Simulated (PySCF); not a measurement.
Relativistic terms along the 14-electron series

Hartree-Fock calculated with PySCF 2.14 for the closed shells 1s1/2, 2s1/2, 2p1/2, 2p3/2, 3s1/2, 3p1/2, each ion in its own even-tempered s, p basis with a Gaussian nucleus. DC is four-component Dirac-Coulomb; Gaunt and Breit enter at first order (for levels, after relaxing the spinors in their mean field); X2C-1e keeps the bare 1/r₁₂; QED is absent.

```
  ion  E(DC) (hartree)  X2C-1e − DC (hartree)  Gaunt (hartree)  Breit (hartree)
Nb²⁷⁺        -3307.309                 0.6385            2.255            2.052
Pd³²⁺        -4250.990                 0.9137            3.282            2.985
Sb³⁷⁺        -5323.421                  1.262            4.594            4.177
Ba⁴²⁺        -6529.591                  1.694            6.233            5.665
Eu⁴⁹⁺        -8454.450                  2.465            9.164            8.331
Er⁵⁴⁺       -10008.063                  3.158            11.78            10.72
Pb⁶⁸⁺       -15240.861                  5.943            22.04            20.07
Ac⁷⁵⁺       -18413.852                  7.986            29.19            26.63
Hs⁹⁴⁺       -29483.818                  17.65            58.79            53.96
```

Q: Estimate the missing row, Os⁶²⁺.

A: The calculation gives E(DC) (hartree) -12829.153; X2C-1e − DC (hartree) 4.572; Gaunt (hartree) 17.06; Breit (hartree) 15.52.

Q: With what power of Z does each term grow between Z = 46 and Z = 108?

A: X2C-1e − DC: 3.47; Gaunt: 3.38; Breit: 3.39. One-electron relativistic terms scale as Z⁴α² at low Z and faster as Zα grows; two-electron ones (picture change, Gaunt, Breit) as Z³α².

Run times: 10 timed runs behind this needed 2 to 4 min of wall time each (median 2.5 min), on one thread of various AMD EPYC, Arm Neoverse and Intel Xeon processors. The hosts were shared with other jobs, which can slow a run.
